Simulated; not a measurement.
Gas-phase electronic energies from the program, PBE0-D4/def2-TZVP geometries. CBS: MP2 limit from def2 TZ/QZ plus the TZ coupled-cluster correction, frozen cores. This one scheme is used for every species. Functionals use def2-TZVPP. Open shells (•) are unrestricted, without spin–orbit coupling. Each species was taken in one conformer, which may not be the lowest.

Consider the homolysis of the B–N bond: `CB(C)N[SiH3]` → `C[B]C`• + `[NH][SiH3]`•.

`CB(C)N[SiH3]`:

Z-matrix (Å, degrees):
```
C
B 1 1.576
H 1 1.096 2 109.8
H 1 1.095 2 111.2 3 -116.4
H 1 1.094 2 114.4 3 120.9
C 2 1.578 1 120.0 3 66.7
N 2 1.415 1 120.0 3 -113.7
H 6 1.094 2 115.5 1 -168.2
H 6 1.094 2 111.2 1 -45.1
H 6 1.097 2 109.2 1 71.2
Si 7 1.739 2 127.6 1 179.6
H 7 1.010 2 116.6 1 -1.0
H 11 1.486 7 107.1 2 179.2
H 11 1.486 7 111.8 2 -61.4
H 11 1.486 7 111.8 2 59.9
```

`C[B]C`•:

Cartesian coordinates in Å:
```
C -0.603 -1.220 -0.335
B -0.201 -0.107 0.658
C 0.515 1.237 0.402
H -0.821 -0.855 -1.347
H -1.419 -1.860 0.004
H 0.280 -1.874 -0.418
H 0.362 1.642 -0.607
H 0.296 2.011 1.140
H 1.591 1.026 0.501
```

`[NH][SiH3]`•:

```xyz
6

N    -0.965   -0.950    0.170
Si    0.205    0.288   -0.242
H    -0.848   -1.282    1.131
H     1.594   -0.196    0.002
H    -0.037    1.490    0.608
H     0.051    0.651   -1.669
```

CCSD(T)/CBS gives +6.31 eV.

Another level gave +5.62 eV. Which?
A. r2SCANh-D4/def2-TZVPP
B. SCS-MP2/def2-TZVPP
C. B2PLYP/def2-TZVPP
D. revPBE/def2-TZVPP

D. revPBE 5.62, r2SCANh-D4 5.90, B2PLYP 6.08, SCS-MP2/def2-TZVPP 6.37 eV.

Largest T1 diagnostic among the species: 0.015.

The D4 term adds +0.19 eV with B3LYP and +0.11 eV with PBE0; it sums over pairs of atoms, weighted by their polarisabilities, and B3LYP, whose exchange is more repulsive, gets the larger term. Leaving LDA and LC-ωPBE aside and taking each functional with its dispersion term where it has one, the values, not all of them listed here, spread over 0.41 eV, from r2SCAN-D4 to ωB97M-V. LDA lies +0.91 eV from PBE without D4, its usual overbinding. In def2-TZVPP, CCSD(T) changes the Hartree–Fock value by +1.42 eV (the triples alone add +0.12 eV) and MP2 changes it by +1.72 eV; breaking electron pairs costs correlation energy, which Hartree–Fock lacks.

B3LYP here is the variant with VWN-RPA as its local correlation; programs differ in this.

CCSD(T)/CBS has its own doubt, a few kJ/mol and more with outer-core shells, so smaller differences from it don't rank the levels.

Wall-clock times of runs on species here (6 to 15 atoms): PBE0-D4/def2-TZVPP single point (3 runs), 1.8 to 3.9 s each on 2 to 4 threads; r2SCAN-D4/def2-TZVPP single point (3 runs), 3.3 to 5.5 s each on 2 to 4 threads; r2SCANh-D4/def2-TZVPP single point (3 runs), 3.8 to 7 s each on 2 to 4 threads; wB97M-V/def2-TZVPP single point (3 runs), 7.5 to 14 s each on 2 to 4 threads; CCSD(T)/def2-TZVPP single point (3 runs), 11 s to 10 min each on 2 to 4 threads, plus one NVIDIA H100 GPU for one of the runs; PBE0-D4/def2-TZVP vibrational analysis (3 runs), 31 s to 4.8 min each on 2 to 4 threads. The processor wasn't recorded. Some GPUs were shared, so the times are rough. The program was a development build.
